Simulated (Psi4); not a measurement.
H$_{9}$Si$_{4}$, charge +1, singlet, geometry from GFN2-xTB (a state made from the parent by changing its charge); CCSD/STO-3G (Psi4).

The Psi4 input:
```
memory 2 GB

molecule mol {
1 1
  Si   -0.680830    2.288759   -0.024943
  Si   -0.003416   -0.000276    0.006874
  Si    2.289218   -0.559697    0.367012
  Si   -1.607299   -1.730174   -0.345911
  H    -0.053327    2.901158   -1.196595
  H    -0.211639    2.904555    1.216911
  H    -2.140147    2.360888   -0.120085
  H     3.100395    0.266492   -0.527761
  H     2.488317   -1.981716    0.080275
  H     2.574583   -0.265894    1.771849
  H    -1.136565   -2.952002    0.308225
  H    -1.700609   -1.908649   -1.795055
  H    -2.888426   -1.305401    0.219791
}

set basis sto-3g
set reference rhf

energy('ccsd')
print_variables()
```

What the program printed (banner, timings and long lists left out):

```
   => Loading Basis Set <=

    Name: STO-3G
    Role: ORBITAL
    Keyword: BASIS

         ---------------------------------------------------------
                                   SCF
               by Justin Turney, Rob Parrish, Andy Simmonett
                          and Daniel G. A. Smith
                              RHF Reference
         ---------------------------------------------------------

  ==> Geometry <==

    Molecular point group: c1
    Full point group: C1

    Geometry (in Angstrom), charge = 1, multiplicity = 1:

       Center              X                  Y                   Z               Mass
    ------------   -----------------  -----------------  -----------------  -----------------
         SI          -0.680563295989     2.288918110788    -0.025290574452    27.976926534650
         SI          -0.003149295989    -0.000116889212     0.006526425548    27.976926534650
         SI           2.289484704011    -0.559537889212     0.366664425548    27.976926534650
         SI          -1.607032295989    -1.730014889212    -0.346258574452    27.976926534650
         H           -0.053060295989     2.901317110788    -1.196942574452     1.007825032230
         H           -0.211372295989     2.904714110788     1.216563425548     1.007825032230
         H           -2.139880295989     2.361047110788    -0.120432574452     1.007825032230
         H            3.100661704011     0.266651110788    -0.528108574452     1.007825032230
         H            2.488583704011    -1.981556889212     0.079927425548     1.007825032230
         H            2.574849704011    -0.265734889212     1.771501425548     1.007825032230
         H           -1.136298295989    -2.951842889212     0.307877425548     1.007825032230
         H           -1.700342295989    -1.908489889212    -1.795402574452     1.007825032230
         H           -2.888159295989    -1.305241889212     0.219443425548     1.007825032230

  Running in c1 symmetry.

  Rotational constants: A =      0.05848  B =      0.05829  C =      0.03011 [cm^-1]
  Rotational constants: A =   1753.28043  B =   1747.40332  C =    902.80770 [MHz]
  Nuclear repulsion =  305.560182699315476

  Charge       = 1
  Multiplicity = 1
  Electrons    = 64
  Nalpha       = 32
  Nbeta        = 32

  ==> Algorithm <==

  SCF Algorithm Type is PK.
  DIIS enabled.
  MOM disabled.
  Fractional occupation disabled.
  Guess Type is SAD.
  Energy threshold   = 1.00e-08
  Density threshold  = 1.00e-08
  Integral threshold = 1.00e-12

  ==> Primary Basis <==

  Basis Set: STO-3G
    Blend: STO-3G
    Number of shells: 29
    Number of basis functions: 45
    Number of Cartesian functions: 45
    Spherical Harmonics?: true
    Max angular momentum: 1

  ==> Integral Setup <==

  Using in-core PK algorithm.
   Calculation information:
      Number of atoms:                  13
      Number of AO shells:              29
      Number of primitives:             87
      Number of atomic orbitals:        45
      Number of basis functions:        45

      Integral cutoff                 1.00e-12
      Number of threads:                 1

  Performing in-core PK
  Using 1072260 doubles for integral storage.
  We computed 72924 shell quartets total.
  Whereas there are 94830 unique shell quartets.

  ==> DiskJK: Disk-Based J/K Matrices <==

    J tasked:                  Yes
    K tasked:                  Yes
    wK tasked:                  No
    Schwarz Cutoff:          1E-12

  Minimum eigenvalue in the overlap matrix is 2.9818505710E-01.
  Reciprocal condition number of the overlap matrix is 1.5444036252E-01.
    Using symmetric orthogonalization.

  ==> Pre-Iterations <==

  SCF Guess: Superposition of Atomic Densities via on-the-fly atomic UHF (no occupation information).

   -------------------------
    Irrep   Nso     Nmo
   -------------------------
     A         45      45
   -------------------------
    Total      45      45
   -------------------------

  ==> Iterations <==

[...]
  @RHF Final Energy: -1147.50646375499650
    Total Energy =                      -1147.5064637549965028
[...]
    Print Level     =     1
    Num. of threads =     1
    # Amps to Print =     10
    Print MP2 Amps? =     No
    Analyze T2 Amps =     No
    Print Pair Ener =     No
    Local CC        =     No
    SCS-MP2         =     False
    SCSN-MP2        =     False
    SCS-CCSD        =     False

MP2 correlation energy -0.1632020163872328
                Solving CC Amplitude Equations
                ------------------------------
  Iter             Energy              RMS        T1Diag      D1Diag    New D1Diag    D2Diag
  ----     ---------------------    ---------   ----------  ----------  ----------   --------
     0        -0.163202016387233    0.000e+00    0.000000    0.000000    0.000000    0.094058
     1        -0.205405858452042    8.938e-02    0.002160    0.013067    0.013067    0.121328
     2        -0.228055329388329    3.307e-02    0.003448    0.021554    0.021554    0.137180
     3        -0.228493635483518    4.923e-03    0.003761    0.024434    0.024434    0.137652
     4        -0.228648220573519    2.276e-03    0.003955    0.026231    0.026231    0.137765
     5        -0.228693339860782    7.167e-04    0.004047    0.027082    0.027082    0.137733
     6        -0.228674996248975    1.895e-04    0.004068    0.027278    0.027278    0.137711
     7        -0.228673848217691    7.578e-05    0.004077    0.027364    0.027364    0.137710
     8        -0.228675133990703    1.973e-05    0.004079    0.027381    0.027381    0.137712
     9        -0.228674731178332    5.773e-06    0.004079    0.027384    0.027384    0.137712
    10        -0.228674736548786    2.054e-06    0.004079    0.027385    0.027385    0.137712
    11        -0.228674706978005    8.363e-07    0.004079    0.027385    0.027385    0.137713
    12        -0.228674716153941    4.646e-07    0.004079    0.027385    0.027385    0.137713
    13        -0.228674739974671    2.000e-07    0.004079    0.027385    0.027385    0.137713
    14        -0.228674738562088    5.439e-08    0.004079    0.027385    0.027385    0.137713

    Iterations converged.

    Largest TIA Amplitudes:
             24   0         0.0272291099
             30   3         0.0082639596
             31   2         0.0081574796
             23   1         0.0046751486
             30   5        -0.0030747899
             30  10         0.0029658329
             31  11         0.0029519240
             23   4         0.0029361221
             21   3         0.0029226791
             22   2         0.0028276207

    Largest TIjAb Amplitudes:
     30  30   3   3        -0.0567284966
     31  31   2   2        -0.0563994981
     23  23   0   0        -0.0517788145
     30  30   1   1        -0.0448616693
     31  31   1   1        -0.0436733094
     20  23   0   0         0.0382927591
     23  20   0   0         0.0382927591
     28  28   7   7        -0.0337349717
     27  27   8   8        -0.0334321558
     20  20   0   0        -0.0287082924

    SCF energy       (wfn)                    = -1147.506463754996503
    Reference energy (file100)                = -1147.506463754999686

    Opposite-spin MP2 correlation energy      =   -0.150717769519064
    Same-spin MP2 correlation energy          =   -0.012484246868169
    Singles MP2 correlation energy            =   -0.000000000000000
    MP2 correlation energy                    =   -0.163202016387233
      * MP2 total energy                      = -1147.669665771386917

    Opposite-spin CCSD correlation energy     =   -0.216706797320781
    Same-spin CCSD correlation energy         =   -0.011967941241307
    Singles CCSD correlation energy           =    0.000000000000000
    CCSD correlation energy                   =   -0.228674738562088
      * CCSD total energy                     = -1147.735138493561863

  Variable Map:
  ----------------------------------------------------------------------------
[...]
  Array Variable Map:
  ----------------------------------------------------------------------------
[...]
[...]
```
